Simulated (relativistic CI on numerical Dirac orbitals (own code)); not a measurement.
## One change at a time: Cf56+

Base calculation: Dirac-Coulomb-Breit CI, orbitals from a KLI potential per configuration, model QED, unscaled Slater integrals.

Configuration list (outside the closed core [Ar] 3d10): 4s2.4p6.4d6, 4s2.4p6.4d5.4f, 4s2.4p5.4d7, 4s2.4p5.4d6.4f, 4s.4p6.4d7, 4s.4p6.4d6.4f, 4s2.4p6.4d5.5s, 4s2.4p6.4d4.4f.5s, 4s2.4p6.4d5.5d, 4s2.4p6.4d5.6s, 4s.4p6.4d6.5s, 4p6.4d8, 4p5.4d9, 4p5.4d8.4f, 4s2.4p6.4d4.5s2, 4s2.4p6.4d3.4f.5s2, 4s2.4p5.4d4.4f.5s2, 4s.4p6.4d4.4f.5s2. Double excitations out of closed p, d and f shells are left out; levels of such configurations are missing from the list, as are those of other unlisted configurations, and high levels can miss mixing partners.

The lowest level and the first level of each name with at least 55 % of one term (blank where a level has no safe partner in the second run):

```csv
Level,Base (cm⁻¹),Shift (cm⁻¹)
4s2.4p6.4d6 3F_4,0,0
4s2.4p6.4d6 3P_0,145682,-8700
4s2.4p6.4d6 3G_5,638575,+2455
4s2.4p6.4d6 3H_6,638942,+4122
4s2.4p6.4d6 3P_1,756410,-3097
4s2.4p6.4d6 3F_3,763770,-2350
4s2.4p6.4d6 5D_2,1220418,-2131
4s2.4p6.4d6 5D_0,1235564,-5375
4s2.4p6.4d6 3H_5,1270915,+1016
4s2.4p6.4d6 1I_6,1287669,+2561
4s2.4p6.4d6 1S_0,1595575,-11116
4s2.4p5.4d7 3P°_0,2764152,
```

At this charge energies of transitions that change n are usually good to better than 1 %, and those within a shell (Δn = 0) to a few per cent.

(1) One thing was changed in a second run, which moved the levels as shown. Which?
A. only the first configuration
B. Breit term removed
C. P86 correlation estimate
D. QED terms removed

Results:

(1) A. Only the first configuration. With fewer configurations the levels that remain lose their mixing partners.

LS names give the leading component of a level, which can be under half, so a name can repeat, a term be missing and a line seem to break the LS rules.

Run times: of two timed runs behind this, the shorter needed 0.05 s of wall time and the longer 8 s, on one thread of AMD EPYC 9R45 (Zen 5). The hosts were shared with other jobs.
